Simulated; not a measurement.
Results of a calculation; reference values are marked as such.
Species: Ar4+. Configuration: [Ne] 3s2 3p1.75 4s0.25 (fractional occupations, a model configuration). Code: a radial shooting solver on a logarithmic mesh with Libxc functionals. Model: scalar-relativistic Kohn-Sham, exchange-only B88, spin-unpolarised, spherical densities, point nucleus.

Normalised radial functions P(r) = r R(r), r in bohr:

| r | 2p |
|---|---|
| 0.004705 | 0.0042 |
| 0.006908 | 0.0087 |
| 0.01022 | 0.0183 |
| 0.01513 | 0.0381 |
| 0.02221 | 0.0765 |
| 0.03287 | 0.1518 |
| 0.04865 | 0.2890 |
| 0.07142 | 0.5122 |
| 0.1057 | 0.8442 |
| 0.1552 | 1.2277 |
| 0.2297 | 1.5312 |
| 0.3399 | 1.5277 |
| 0.499 | 1.1379 |
| 0.7385 | 0.5605 |
| 1.084 | 0.1616 |
| 1.605 | 0.0202 |
| 2.375 | 0.0008 |
| 3.486 | 0.0000 |
| 5.16 | 0.0000 |
| 7.636 | 0.0000 |

2p: eigenvalue -299.51 eV, 0 radial nodes, <r> = 0.375 bohr, 90 % of the charge inside 0.620 bohr.

The calculation behind this needed 0.08 s on one thread (processor not recorded).
